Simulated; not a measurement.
Results of a calculation; reference values are marked as such.
Trend from Hf+ to Rn+: ionisation energy by Delta-SCF between NIST ground configurations, and size. Level of theory: Dirac Kohn-Sham, PBE, spin-unpolarised, spherical densities, point nucleus; open shells are shared between the two j in proportion to 2j + 1 (a radial shooting solver on a logarithmic mesh with Libxc functionals).

species       configuration  IE (eV)  NIST (eV)       kind   -e(HOMO) (eV)  outermost  <r> outermost (bohr)  r at 0.001 e/bohr^3 (bohr)
Hf+       [Xe] 4f14 5d1 6s2   15.660      14.61     theory  10.446 (5d5/2)      6s1/2                  3.12                        4.58
Ta+       [Xe] 4f14 5d3 6s1   14.974       16.2  semi-emp.  10.234 (5d5/2)      6s1/2                  3.07                        4.39
W+        [Xe] 4f14 5d4 6s1   15.682       16.4  semi-emp.  11.420 (5d5/2)      6s1/2                  2.96                        4.32
Re+       [Xe] 4f14 5d5 6s1   16.325       16.6  semi-emp.  12.576 (5d5/2)      6s1/2                  2.87                        4.24
Os+       [Xe] 4f14 5d6 6s1   16.919         17  semi-emp.  13.143 (6s1/2)      6s1/2                  2.78                        4.17
Ir+       [Xe] 4f14 5d7 6s1   17.474       17.0  semi-emp.  13.569 (6s1/2)      6s1/2                  2.70                        4.10
Pt+           [Xe] 4f14 5d9   19.982       18.6       exp.  13.781 (5d5/2)      5d5/2                  1.68                        3.86
Au+          [Xe] 4f14 5d10   21.229      20.20       exp.  14.731 (5d5/2)      5d5/2                  1.61                        3.79
Hg+      [Xe] 4f14 5d10 6s1   18.985     18.757       exp.  14.719 (6s1/2)      6s1/2                  2.51                        3.90
Tl+                    [Hg]   20.786     20.428       exp.  16.311 (6s1/2)      6s1/2                  2.39                        3.96
Pb+                [Hg] 6p1   13.605     15.032       exp.   9.375 (6p3/2)      6p3/2                  3.12                        4.22
Bi+                [Hg] 6p2   15.425     16.703       exp.  10.824 (6p3/2)      6p3/2                  2.90                        4.34
Po+                [Hg] 6p3   17.197         19  semi-emp.  12.214 (6p3/2)      6p3/2                  2.72                        4.36
At+                [Hg] 6p4   18.935      17.88  semi-emp.  13.560 (6p3/2)      6p3/2                  2.57                        4.33
Rn+                [Hg] 6p5   20.652       19.0     theory  14.877 (6p3/2)      6p3/2                  2.44                        4.28

Reference values: NIST Atomic Spectra Database (exp. = measured, semi-emp. = semi-empirical, theory = theoretical value adopted there). Spin polarisation and multiplet splitting are left out, so open shells lie too high by an amount that depends on their filling. Sharing an open shell by 2j + 1 raises it above the true ground level by a part of the spin-orbit splitting, which enters the differences from NIST.

Beside tabulated values, note that spin-unpolarised runs miss the spin-polarisation part of the exchange energy of open shells.

Timing: 30 timed runs behind this needed 0.22 to 0.27 s of wall time each (median 0.25 s), on one thread (processor not recorded).
